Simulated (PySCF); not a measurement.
H$_{6}$GeSi, triplet, at the geometry of the source list (a higher spin typed on purpose: for a closed-shell molecule this is an excited state); B3LYP/6-31G*, IEF-PCM(water) (PySCF).

PySCF was given this input:
```python
from pyscf import gto, scf, dft, solvent

mol = gto.M(
    atom='''
Si   -1.209200    0.123700    0.017900
Ge    1.109300   -0.111600   -0.015500
H    -1.791100   -0.706700    1.072800
H    -1.579800    1.517800    0.265200
H    -1.781000   -0.289200   -1.264500
H     1.612900   -1.428100   -0.529700
H     1.848200    0.882800   -0.862400
H     1.790700    0.011300    1.316200
''',
    basis='6-31g*',
    charge=0,
    spin=2,
    verbose=4,
)

mf = dft.UKS(mol)
mf.xc = 'b3lyp'
mf = mf.PCM()
mf.with_solvent.method = 'IEF-PCM'
mf.with_solvent.eps = 78.3553
mf.kernel()
```

What the program printed (banner, timings and long lists left out):

```
PySCF version 2.14.0

[INPUT] verbose = 4
[INPUT] num. atoms = 8
[INPUT] num. electrons = 52
[INPUT] charge = 0
[INPUT] spin (= nelec alpha-beta = 2S) = 2
[INPUT] symmetry False subgroup None
[INPUT] Mole.unit = angstrom
[INPUT] Symbol           X                Y                Z      unit          X                Y                Z       unit  Magmom
[INPUT]  1 Si    -1.209200000000   0.123700000000   0.017900000000 AA   -2.285056829824   0.233759121609   0.033826097630 Bohr   0.0
[INPUT]  2 Ge     1.109300000000  -0.111600000000  -0.015500000000 AA    2.096273189980  -0.210893435501  -0.029290754931 Bohr   0.0
[INPUT]  3 H     -1.791100000000  -0.706700000000   1.072800000000 AA   -3.384688461708  -1.335469452230   2.027298186433 Bohr   0.0
[INPUT]  4 H     -1.579800000000   1.517800000000   0.265200000000 AA   -2.985389331588   2.868226311865   0.501155368235 Bohr   0.0
[INPUT]  5 H     -1.781000000000  -0.289200000000  -1.264500000000 AA   -3.365602227850  -0.546508795224  -2.389558684513 Bohr   0.0
[INPUT]  6 H      1.612900000000  -1.428100000000  -0.529700000000 AA    3.047939266311  -2.698717878491  -1.000987928182 Bohr   0.0
[INPUT]  7 H      1.848200000000   0.882800000000  -0.862400000000 AA    3.492591823421   1.668250222766  -1.629699809825 Bohr   0.0
[INPUT]  8 H      1.790700000000   0.011300000000   1.316200000000 AA    3.383932571259   0.021353905208   2.487257525153 Bohr   0.0

nuclear repulsion = 176.209958270367
number of shells = 32
number of NR pGTOs = 170
number of NR cGTOs = 62
basis = 6-31g*
ecp = {}

******** <class 'pyscf.solvent._attach_solvent.PCMUKS'> ********
method = PCMUKS
initial guess = minao
damping factor = 0
level_shift factor = 0
DIIS = <class 'pyscf.scf.diis.CDIIS'>
diis_start_cycle = 1
diis_space = 8
diis_damp = 0
SCF conv_tol = 1e-09
SCF conv_tol_grad = None
SCF max_cycles = 50
direct_scf = True
direct_scf_tol = 1e-13
number electrons alpha = 27  beta = 25
XC library pyscf.dft.libxc version 7.1.2
    S. Lehtola, C. Steigemann, M. J. T. Oliveira, and M. A. L. Marques,  SoftwareX 7, 1–5 (2018)
XC functionals = b3lyp
    P. J. Stephens, F. J. Devlin, C. F. Chabalowski, and M. J. Frisch,  J. Phys. Chem. 98, 11623 (1994)
radial grids:
    Treutler-Ahlrichs [JCP 102, 346 (1995); DOI:10.1063/1.469408] (M4) radial grids

becke partition: Becke, JCP 88, 2547 (1988); DOI:10.1063/1.454033
pruning grids: <function nwchem_prune>
grids dens level: 3
symmetrized grids: False
atomic radii adjust function: <function treutler_atomic_radii_adjust>
small_rho_cutoff = 0
******** <class 'pyscf.solvent.pcm.PCM'> (In testing) ********

WARN: PCM is an experimental feature. It is still in testing.
Features and APIs may be changed in the future.

lebedev_order = 29 (302 grids per sphere)
eps = 78.3553
frozen = False
Set gradient conv threshold to 3.16228e-05
tot grids = 98672
PCM E_diel = -0.000429455727071754
Solvent Energy = -0.000429455727071754
init E= -2369.09979369302

PCM E_diel = -0.00666150250765259
Solvent Energy = -0.00666150250765259
cycle= 1 E= -2369.5658690415  delta_E= -0.466  |g|= 0.272  |ddm|= 6.22

PCM E_diel = -0.00210248206013581
Solvent Energy = -0.00210248206013581
cycle= 2 E= -2369.56274791921  delta_E= 0.00312  |g|= 0.31  |ddm|= 1.55

PCM E_diel = -0.00418151865676491
Solvent Energy = -0.00418151865676491
cycle= 3 E= -2369.58588733564  delta_E= -0.0231  |g|= 0.00929  |ddm|= 0.793

PCM E_diel = -0.0043423552962884
Solvent Energy = -0.0043423552962884
cycle= 4 E= -2369.58594728851  delta_E= -6e-05  |g|= 0.00366  |ddm|= 0.0608

PCM E_diel = -0.00423795192207289
Solvent Energy = -0.00423795192207289
cycle= 5 E= -2369.5859581655  delta_E= -1.09e-05  |g|= 0.000957  |ddm|= 0.0248

PCM E_diel = -0.00426505779256856
Solvent Energy = -0.00426505779256856
cycle= 6 E= -2369.58595950204  delta_E= -1.34e-06  |g|= 0.000298  |ddm|= 0.0109

PCM E_diel = -0.00426306769445364
Solvent Energy = -0.00426306769445364
cycle= 7 E= -2369.58595969592  delta_E= -1.94e-07  |g|= 7.84e-05  |ddm|= 0.00448

PCM E_diel = -0.00426312997147515
Solvent Energy = -0.00426312997147515
cycle= 8 E= -2369.58595974879  delta_E= -5.29e-08  |g|= 3.94e-05  |ddm|= 0.00378

PCM E_diel = -0.00426359649007219
Solvent Energy = -0.00426359649007219
cycle= 9 E= -2369.58595977163  delta_E= -2.28e-08  |g|= 2.91e-05  |ddm|= 0.00232

PCM E_diel = -0.00426388384616125
Solvent Energy = -0.00426388384616125
cycle= 10 E= -2369.58595979952  delta_E= -2.79e-08  |g|= 1.99e-05  |ddm|= 0.00386

PCM E_diel = -0.00426411092120272
Solvent Energy = -0.00426411092120272
cycle= 11 E= -2369.58595981755  delta_E= -1.8e-08  |g|= 8.03e-06  |ddm|= 0.00485

PCM E_diel = -0.00426408039283461
Solvent Energy = -0.00426408039283461
cycle= 12 E= -2369.58595981938  delta_E= -1.83e-09  |g|= 3.34e-06  |ddm|= 0.00147

PCM E_diel = -0.00426401445674669
Solvent Energy = -0.00426401445674669
cycle= 13 E= -2369.58595981962  delta_E= -2.39e-10  |g|= 1.47e-06  |ddm|= 0.000551

PCM E_diel = -0.00426397901425556
Solvent Energy = -0.00426397901425556
Extra cycle  E= -2369.58595981963  delta_E= -1.27e-11  |g|= 8.6e-07  |ddm|= 4.64e-05
converged SCF energy = -2369.58595981963  <S^2> = 2.0022724  2S+1 = 3.0015146
```
